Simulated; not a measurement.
Question: Successive ionisation energies (eV) of one element, from differences of total energies of ions in their ground configurations, starting at charge 22: 576.14, 607.07, 638.38, 670.04, 809.40, 843.19, 877.22, 911.44, 1029.8, 1067.4, 1175.8, 1214.3, 1434.2, 1500.7, 1568.2, 1636.8, 1706.5, 1777.2, 1849.0, 1921.9, 2012.7, 2088.4. Method: Dirac Kohn-Sham, relativistic LDA (MacDonald-Vosko exchange, VWN5 correlation), spin-unpolarised, spherical densities, finite nucleus; open shells fill j = l - 1/2 first; Fermi nuclear charge, rms radius 5.8948 fm; computed with a radial shooting solver on a logarithmic mesh with Libxc functionals. Which element is it?

Answer: Plutonium (Z = 94). The first species listed is Pu22+ in [Xe] 4f14 5d4, the last Pu43+ in [Kr] 4d10 4f5.

Cost: 23 timed runs behind this took 0.11 to 0.16 s of wall time each (median 0.13 s), on one thread (processor not recorded).
